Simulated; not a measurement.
Ionisation ladder of rhenium, from Re I to Re XXII. Each ion is in the ground configuration listed by NIST, and IE = E(next ion) - E(this ion). All-electron calculation, Dirac Kohn-Sham, relativistic LDA (MacDonald-Vosko exchange, VWN5 correlation), spin-unpolarised, spherical densities, finite nucleus; open shells fill j = l - 1/2 first; Fermi nuclear charge, rms radius 5.3698 fm. Program: a radial shooting solver on a logarithmic mesh with Libxc functionals.

species            configuration  IE, Delta-SCF (eV)  -e(HOMO) (eV)   HOMO  <r> HOMO (bohr)  IE, NIST (eV)       kind  error (eV)
Re I           [Xe] 4f14 5d5 6s2               9.381          5.042  5d5/2             1.99          7.834       exp.      +1.548
Re II          [Xe] 4f14 5d5 6s1              16.506         12.631  5d5/2             1.89           16.6  semi-emp.      -0.094
Re III             [Xe] 4f14 5d5              26.758         21.097  5d5/2             1.81             27     theory      -0.242
Re IV              [Xe] 4f14 5d4              40.109         33.731  5d3/2             1.66             39     theory      +1.009
Re V               [Xe] 4f14 5d3              53.528         46.660  5d3/2             1.58             52     theory      +1.628
Re VI              [Xe] 4f14 5d2              67.829         60.543  5d3/2             1.51             67     theory      +0.829
Re VII             [Xe] 4f14 5d1              82.891         75.242  5d3/2             1.46          82.71  semi-emp.      +0.181
Re VIII                [Xe] 4f14              144.51         135.09  5p3/2             1.17          144.4  semi-emp.        +0.1
Re IX     [Kr] 4d10 4f14 5s2 5p5              163.64         154.00  5p3/2             1.15            165     theory        -1.4
Re X      [Kr] 4d10 4f14 5s2 5p4              183.21         173.35  5p3/2             1.13            187     theory        -3.8
Re XI     [Kr] 4d10 4f14 5s2 5p3              203.18         193.13  5p3/2             1.11            208     theory        -4.8
Re XII    [Kr] 4d10 4f14 5s2 5p2              244.05         227.34  4f7/2            0.560            236     theory        +8.0
Re XIII   [Kr] 4d10 4f13 5s2 5p2              255.03         252.78  5p1/2             1.01            268     theory       -13.0
Re XIV        [Kr] 4d10 4f14 5s2              295.16         277.63  4f7/2            0.551            291     theory        +4.2
Re XV         [Kr] 4d10 4f13 5s2              331.20         312.94  4f7/2            0.538            330     theory        +1.2
Re XVI        [Kr] 4d10 4f12 5s2              368.67         349.70  4f7/2            0.526            377     theory        -8.3
Re XVII       [Kr] 4d10 4f11 5s2              400.65         387.87  4f7/2            0.514            403     theory        -2.4
Re XVIII          [Kr] 4d10 4f12              426.45         406.76  4f7/2            0.518            429     theory        -2.6
Re XIX            [Kr] 4d10 4f11              466.70         446.36  4f7/2            0.507            476     theory        -9.3
Re XX             [Kr] 4d10 4f10              508.26         487.27  4f7/2            0.497            520     theory       -11.7
Re XXI             [Kr] 4d10 4f9              551.09         529.47  4f7/2            0.488            570     theory       -18.9
Re XXII            [Kr] 4d10 4f8              595.16         572.92  4f7/2            0.479            620     theory       -24.8

Reference values: NIST Atomic Spectra Database (exp. = measured, semi-emp. = semi-empirical, theory = theoretical value adopted there). Errors are taken from the NIST values before rounding. The ionisation energy per charge of the ion left behind rises most, in proportion, at Re VIII ([Xe] 4f14), from 11.842 to 18.063 eV. Against the entries that are not theoretical the mean signed error is +4.9 % and the largest +19.8 %. Spin polarisation and multiplet splitting are left out, so open shells lie too high by an amount that depends on their filling.

Beside tabulated values, note that spin-unpolarised runs miss the spin-polarisation part of the exchange energy of open shells.

Run times: 23 timed runs behind this took 0.13 to 0.2 s of wall time each (median 0.15 s), on one thread (processor not recorded).
